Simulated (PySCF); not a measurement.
Molecule: SMILES C(F)(Br)(Br)Br, CBr3F.

Molfile (atoms numbered from 1):
```
CBr3F
     RDKit          3D

  5  4  0  0  0  0  0  0  0  0999 V2000
    0.2822    0.9714    0.9804 F   0  0  0  0  0  0  0  0  0  0  0  0
    0.0343    0.0509    0.0605 C   0  0  0  0  0  0  0  0  0  0  0  0
    1.7212   -0.6447   -0.5843 Br  0  0  0  0  0  0  0  0  0  0  0  0
   -0.9508    0.8744   -1.3877 Br  0  0  0  0  0  0  0  0  0  0  0  0
   -1.0120   -1.3624    0.8690 Br  0  0  0  0  0  0  0  0  0  0  0  0
  1  2  1  0
  2  3  1  0
  2  4  1  0
  2  5  1  0
M  END
```

Geometry PBE0-D3(BJ)/def2-SVP throughout; GIAO in PySCF 2.14.0 with density-fitted response routines, gas phase, one conformer, non-relativistic; equivalent atoms averaged; functional PBE0.

For orientation, 6-31G* gives these absolute shieldings σ: F1 181.3, C2 51.1, Br3/Br4/Br5 1273.9 ppm.

A run gave: F1 164.4, C2 32.8, Br3/Br4/Br5 1214.0 ppm (absolute shieldings σ).

Which basis set was used in that run?
A. def2-TZVP
B. pcSseg-0
C. aug-cc-pVDZ
D. STO-3G

Results:

A. Br3/Br4/Br5 tells them apart best: def2-TZVP gives 1214.0, pcSseg-0 gives 1053.3, STO-3G gives 2362.1, aug-cc-pVDZ gives 1270.3 ppm.

Wall-clock times with 5 atoms in the input: PBE0/STO-3G NMR shielding, 5.8 s; PBE0/pcSseg-0 NMR shielding, 9.6 s; PBE0/6-31G* NMR shielding, 16 s; PBE0/aug-cc-pVDZ NMR shielding, 26 s; PBE0/def2-TZVP NMR shielding, 32 s. They ran on one thread of Intel Xeon Platinum 8375C (where recorded). This isn't a like-for-like benchmark. Some hosts were shared with other jobs.
